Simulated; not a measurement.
Species: Ac LXXX. Configuration: [Ne].

Calculated with a radial shooting solver on a logarithmic mesh with Libxc functionals: non-relativistic Kohn-Sham, TPSS, spin-polarised, spherical densities, point nucleus; meta-GGA in the generalised Kohn-Sham scheme; relativity is left out, which matters for an element this heavy.

Energy parts (eV):
total: -410266.81
kinetic: 410254.55
electron-nucleus: -840909.75
Hartree: 24482.93
exchange-correlation: -4094.55

Orbitals (lengths in bohr, moments of r in powers of bohr):
\begin{tabular}{lrrr}
orbital & occ. & eigenvalue (eV) & <r> \\ \hline
1s & 2 & -101476.0 & 0.01698 \\
2s & 2 & -23346.55 & 0.07006 \\
2p & 6 & -22907.88 & 0.05905 \\
3s & 0 & -10017.16 & 0.1617 \\
3p & 0 & -9864.153 & 0.1517 \\
\end{tabular}

The highest occupied level is 2p at -22908 eV. The density falls to 0.001 e/bohr^3 at r = 0.28 bohr.

The run behind this needed 0.07 s of wall time on one thread (processor not recorded).
